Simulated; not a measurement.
Mo2(Me)6 (C₆H₁₈Mo₂), relaxed as a singlet with RKS r2SCAN-D4/def2-SVP, starting from the GFN2-xTB geometry. Force threshold 0.03 eV/Å.

In the def2 sets Mo takes a core potential; there is no spin–orbit coupling. The restricted singlet is unstable towards broken spin symmetry in Hartree–Fock (as tested in another run); at r2SCAN-D4/def2-SVP this wasn't settled. The relaxation made no stability test and no search for a lower SCF solution.

Start:

```csv
atom,x (Å),y (Å),z (Å)
Mo1,0.122,0.490,-1.106
C2,1.440,-0.793,-2.159
C3,-1.833,0.528,-1.928
C4,0.931,2.423,-0.781
Mo5,-0.122,-0.491,1.104
C6,-2.188,-0.921,1.312
C7,0.553,0.989,2.464
C8,1.095,-2.228,1.092
H9,1.019,-1.804,-2.289
H10,2.421,-0.909,-1.670
H11,1.624,-0.383,-3.169
H12,-2.298,-0.469,-1.986
H13,-1.795,0.933,-2.955
H14,-2.514,1.172,-1.347
H15,0.285,3.064,-0.158
H16,1.063,2.937,-1.751
H17,1.919,2.384,-0.294
H18,-2.821,-0.024,1.226
H19,-2.375,-1.360,2.309
H20,-2.546,-1.647,0.564
H21,0.467,0.609,3.498
H22,-0.042,1.915,2.406
H23,1.607,1.268,2.305
H24,2.161,-1.986,0.941
H25,0.812,-2.950,0.309
H26,1.012,-2.747,2.064
```

```
         step  energy (eV)  largest force component (eV/Å)  SCF passes
            1  -10219.5364                           2.626          23
            2  -10219.7102                           4.693          27
            3  -10220.0850                           0.177          29
            4  -10220.0867                           0.038          24
            5  -10220.0869                           0.035          24
            6  -10220.0876                           0.002          23
 7 (rejected)  -10220.0660                           0.457          23
            8  -10220.0884                           0.016          23
            9  -10220.0895                           0.022          23
           10  -10220.0908                           0.040          23
11 (rejected)  -10220.0396                           0.557          23
           12  -10220.0929                           0.004          23
```

Force components are those of the run's own axes.

End:

```xyz
26

Mo    0.1124    0.4463   -1.0051
C     1.3990   -0.8713   -2.0115
C    -1.8424    0.4873   -1.7680
C     0.9302    2.3439   -0.6349
Mo   -0.1115   -0.4471    1.0049
C    -2.1612   -0.8748    1.1509
C     0.5518    1.0569    2.3103
C     1.1237   -2.1430    0.9530
H     0.8456   -1.8165   -2.1775
H     2.3296   -1.1260   -1.4755
H     1.6514   -0.4342   -2.9974
H    -2.3821   -0.4744   -1.7202
H    -1.8033    0.8332   -2.8194
H    -2.4249    1.2210   -1.1773
H     0.3756    2.9516    0.1012
H     0.9883    2.8949   -1.5939
H     1.9571    2.2095   -0.2429
H    -2.8322   -0.0299    0.9176
H    -2.3730   -1.2381    2.1755
H    -2.3938   -1.6866    0.4344
H     0.5572    0.6518    3.3411
H    -0.1686    1.8966    2.2652
H     1.5490    1.4678    2.0750
H     2.1733   -1.7918    0.9090
H     0.9667   -2.8159    0.0923
H     0.9822   -2.7111    1.8932
```

By distances, no bond broke or formed. The bond that changes most is Mo1–Mo5, from 2.43 to 2.21 Å (atoms count from 1).

The force fell under the threshold at step 6, but the optimiser went on and released 0.005 eV more. No frequencies were taken in this run, so the end may be a saddle point.

Hardware: 4 threads of Arm Neoverse V1 on a shared host. Wall time 91 s.
